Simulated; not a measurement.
`C[CH2][Zn][Cl]` + `CNC` → `C[N](C)[Zn][Cl]` + `CC` at 400 K and 1 bar (ligand exchange at a Zn–C bond).

Calculated with an electronic-structure code (gas phase, PBE0-D4/def2-TZVP geometries, no zero-point term in ΔE). CCSD(T)/CBS is the MP2 limit (def2-TZVPP, def2-QZVPP) plus CCSD(T) − MP2 in def2-TZVPP, frozen cores. This one scheme is used for every species. Scalar relativity is left out up to krypton. One conformer a species, not always the lowest.

```csv
species,CCSD(T)/CBS energy (Eh),H − E (kJ/mol),S (J/(mol·K))
`C[CH2][Zn][Cl]`,-2317.32947,201.3,362.7
`CNC`,-135.00321,264.6,293.2
`C[N](C)[Zn][Cl]`,-2372.62212,250.6,400.9
`CC`,-79.71954,213.5,244.3
```

H − E and S are ideal-gas, rigid-rotor, harmonic terms from PBE0-D4/def2-TZVP, for one conformer and one mirror image of each species. 1 Eh = 2625.50 kJ/mol, R = 8.31446 J/(mol·K).

Problem. By hand: ΔE, ΔH, ΔS and ΔG.

Solution. ΔE = (-2372.62212) + (-79.71954) − (-2317.32947) − (-135.00321) = -0.00898 Eh = -23.6 kJ/mol. Δ(H − E) = 250.6 + 213.5 − 201.3 − 264.6 = -1.8, so ΔH = -25.4 kJ/mol. ΔS = 400.9 + 244.3 − 362.7 − 293.2 = -10.7 J/(mol·K). ΔG = -25.4 − 400 × (-10.7)/1000 = -21.1 kJ/mol.

Problem. By hand: the equilibrium constant, and the temperature at which ΔG would vanish if ΔH and ΔS stayed fixed.

Solution. log₁₀ K = −ΔG/(RT ln 10) = 2.8. ΔG = 0 at ΔH/ΔS = 2374 K, though so small a ΔS makes that figure unsure.

The number of gas molecules stays the same, so ΔS is small and ΔH decides. A doubt of 5 kJ/mol in ΔE shifts log₁₀ K by 0.7 here. Other conformers and mirror images would add mixing entropy, several J/(mol·K) or more a flexible species. Modes under 60 cm⁻¹, often nearly free rotors, make the harmonic entropy too high. These are equilibria of isolated gas molecules and say nothing of rates. Largest T1 diagnostic: 0.014 (customary marks: 0.02 for closed shells, 0.045 for open ones).

Wall times of runs on species here (8 to 11 atoms): PBE0-D4/def2-TZVPP single point (4 runs), 0.65 to 2.5 s each on 2 to 8 threads; MP2/def2-QZVPP single point, 12 s on 2 threads; PBE0-D4/def2-TZVP relaxation (4 runs), 2.7 to 30 s each on 2 to 8 threads; CCSD(T)/def2-TZVPP single point (2 runs), 6 to 26 s each on 2 threads; PBE0-D4/def2-TZVP vibrational analysis (4 runs), 20 s to 1.9 min each on 2 to 8 threads; CCSD(T)/def2-QZVPP single point, 4.8 min on 2 threads. The processor was Arm Neoverse V2 (where recorded). Some hosts were shared, so the times are rough. The program was a development build.
